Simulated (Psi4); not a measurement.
HLiO, charge +1, doublet, at a GFN2-xTB geometry (such geometries of metal compounds can be far from the true shape) (a state made from the parent by changing its charge; the spin is typed, not shown lowest).

The Psi4 input:
```
memory 2 GB

molecule {
1 2
Li   -0.00000000   -0.00000000   -1.42494255
O     0.00000000    0.00000000    0.36662930
H     0.00000000    0.00000000    1.34179325
}

set {
  basis pcseg-1
  reference uhf
}

energy('scf')
print_variables()
```

Give the total energy at the level HF/pcseg-1 in Psi4.

-82.637758 Ha

Estimate the <S^2> that HF/pcseg-1 returns for this input.

0.755

These values belong to the state on which the SCF converged, which isn't shown to be the lowest.
